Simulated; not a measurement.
Start from `C1O[SiH2][SiH2]1` and change one element to get `C1[SiH2][SiH2][Te]1`.

PBE0-D4/def2-TZVP geometries, multiplicity 1.

Elements past krypton have def2 core potentials.

```tsv
property	`C1O[SiH2][SiH2]1`
HOMO–LUMO gap (B3LYP/def2-TZVPP) / eV	6.93
LUMO energy (PBE/def2-TZVPP) / eV	-1.28
LUMO energy (ωB97M-V/def2-TZVPP) / eV	1.28
HOMO energy (ωB97M-V/def2-TZVPP) / eV	-9.76
HOMO–LUMO gap (PBE0/def2-TZVPP) / eV	7.31
HOMO–LUMO gap (ωB97M-V/def2-TZVPP) / eV	11.04
```

Problem. What does the change do to each property? (An estimate is asked.)

Solution. Computed: 
```tsv
property	`C1[SiH2][SiH2][Te]1`	shift
HOMO–LUMO gap (B3LYP/def2-TZVPP) / eV	4.52	-2.41
LUMO energy (PBE/def2-TZVPP) / eV	-2.07	-0.79
LUMO energy (ωB97M-V/def2-TZVPP) / eV	0.43	-0.85
HOMO energy (ωB97M-V/def2-TZVPP) / eV	-8.26	1.50
HOMO–LUMO gap (PBE0/def2-TZVPP) / eV	4.93	-2.38
HOMO–LUMO gap (ωB97M-V/def2-TZVPP) / eV	8.68	-2.36
```

With PBE0 the HOMO rises by 1.50 eV and the LUMO falls by 0.87 eV, so the gap narrows by about 2.37 eV. PBE moves the HOMO by 1.34 eV and ωB97M-V by 1.50 eV.

B3LYP here is the variant with VWN-RPA as its local correlation; programs differ in this.

Spin–orbit coupling is left out; it splits and shifts lone-pair levels of the heavy atoms by tenths of an eV.

Positive LUMOs are unbound, so they and the gaps depend on the basis.

Wall-clock times of runs on species here (10 atoms): PBE0-D4/def2-TZVPP single point (2 runs), 3.1 to 7 s each on 2 to 4 threads; B97M-V/def2-TZVPP single point, 16 s on 2 threads; PBE0-D4/def2-TZVP relaxation (2 runs), 34 to 43 s each on 2 to 4 threads; PBE0-D4/def2-TZVP vibrational analysis, 3.1 min on 2 threads. They ran on Arm Neoverse V1 or Arm Neoverse V2. The hosts were shared, and the program was a development build.
